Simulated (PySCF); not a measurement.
# What settings do to a single point of [Yb(mal)]2+

The sound run of [Yb(mal)]2+ (singlet in the valence; each metal's 4f electrons, 13 of them, lie in its core potential, out of spins and levels) uses PySCF 2.14.0, RKS PBE0, Yb lcecp-1-SVP with ECP59, O def2-SVP, C def2-SVP, H def2-SVP; non-relativistic Hamiltonian with scalar-relativistic core potentials where named; density fitting; no spin-orbit coupling, grid (50, 194), threshold 1e-8 Eh and 55 cycles, at the relaxed geometry:

```xyz
9

Yb    0.0000    0.0000   -0.4510
O     1.2928    0.0000    1.0701
O    -1.2928    0.0000    1.0701
C     1.2162    0.0000    2.3728
C    -1.2162    0.0000    2.3728
C     0.0000    0.0000    3.0506
H     2.1778    0.0000    2.9084
H    -2.1778    0.0000    2.9084
H     0.0000    0.0000    4.1435
```

There Yb1 has a Mulliken charge of 1.81 e and the dipole about the centre of mass is 0.55 D. Each run below changes one thing and starts from free metal ions and neutral atoms unless it says otherwise; with 55 cycles, smearing, a level shift and second-order steps follow where DIIS fails, and their cycles count. Energy shifts count from the sound run. On f atoms grids over 110 angular points are at least (60, 302).

| change | outcome | cycles | energy shift (eV) | largest force component (eV/Å) | charge on Yb1 (e) | dipole about the centre of mass (D) |
| --- | --- | --- | --- | --- | --- | --- |
| all coordinates × 1.12 | converged | 11 | 3.92 | 5.47 | 1.91 | 0.70 |
| threshold 0.001 | converged | 6 | 0.0018 | 0.11 | 1.81 | 0.48 |
| O2 put 1.1 Å from Yb1, limit 71 cycles | converged | 15 | 36.03 | 115.65 | 0.81 | 8.25 |
| start from a density of up to 30 smeared cycles (not counted) | converged | 8 | 0.0000 | 0.00 | 1.81 | 0.55 |

Problem. How does the run with this change end: grid (99, 590)?

Solution. outcome converged, cycles 10, energy shift (eV) 0.0003, largest force component (eV/Å) 0.01, charge on Yb1 (e) 1.81, dipole about the centre of mass (D) 0.55.

Unsound on purpose, so not properties of the compound: O2 put 1.1 Å from Yb1, limit 71 cycles.

Forces carry noise of the integration grid, about 0.01 to 0.03 eV/Å.

An lcecp potential fixes the number of 4f electrons, so in runs with it no electron can move into or out of that shell.

Cost: 7 timed runs behind this (inputs of 9 atoms) took 5.4 to 41 s of wall time each (median 7.1 s), on 2 threads of Arm Neoverse V1. The hosts were shared with other jobs.
